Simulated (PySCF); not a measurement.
Electrostatic solvation of a mixed set.

Computed with PySCF at CAM-B3LYP/def2-SVPD, non-relativistic, each on one gas-phase PBE0-D3(BJ)/def2-SVP geometry that isn't relaxed in the solvent. The solvent is an IEF-PCM continuum (cavity from Bondi-type radii × 1.2). The model holds no explicit solvent molecules, cavitation or dispersion. Spin–orbit coupling is left out although an atom past zinc is present.

Question: Order them by E(solvent) − E(gas) in chloroform (ε = 4.711), most negative first (kcal/mol).
A. `[CH3:1][CH:2]([CH3:3])[O:4][c:5]1[cH:6][cH:7][s:8][cH:9]1` with C1–C2–O4–C5 72°, C2–O4–C5–C6 13°
B. `[CH3:1][C:2](=[S:3])[C@@H:4]1[CH2:5][CH2:6][O:7][BH:8][O:9]1` with C1–C2–C4–C5 108°, C2–C4–C5–C6 -175°, C4–C5–C6–O7 52°, C5–C6–O7–B8 -26°, C6–O7–B8–O9 -1°
C. `[C]1[C]2[C][Si]12` [singlet]
D. `[CH3:1][N:2]([CH3:3])[GeH2:4][CH2:5][F:6]` with C1–N2–Ge4–C5 71°, N2–Ge4–C5–F6 -64°

Answer: B (-4.2), C (-3.9), A (-3.2), D (-2.4).

| SMILES | charge | ΔE (kcal/mol) | polarisation term (kcal/mol) | HOMO shift (eV) | dipole gas (D) | dipole solvent (D) | atoms | lowest singlet, gas (eV) | lowest singlet, solvent (eV) |
| --- | --- | --- | --- | --- | --- | --- | --- | --- | --- |
| CC(=S)[C@@H]1CCOBO1 | 0 | -4.2 | -4.8 | -0.04 | 1.05 | 1.37 | 18 | 2.60 | 2.69 |
| [C]1[C]2[C][Si]12 | 0 | -3.9 | -4.4 | -0.06 | 2.21 | 2.71 | 4 | 1.32 | 1.41 |
| CC(C)Oc1ccsc1 | 0 | -3.2 | -3.5 | -0.06 | 2.01 | 2.58 | 19 | 5.19 | 5.14 |
| C[N](C)[GeH2][CH2]F | 0 | -2.4 | -2.6 | +0.09 | 1.46 | 1.80 | 16 | 5.64 | 5.65 |

The polarisation term is half the interaction of the solute with the induced surface charges. Singlets are vertical TDDFT energies (frozen core, non-equilibrium response), the lowest in each medium.

Cost: 8 timed runs behind this (TDDFT CAM-B3LYP/def2-SVPD; inputs of 4 to 19 atoms) needed 1.9 s to 6.8 min of wall time each (median 2.5 min), on one thread of AMD EPYC 7R43 or Arm Neoverse N1 (where recorded). Some hosts were shared, so the times are rough.
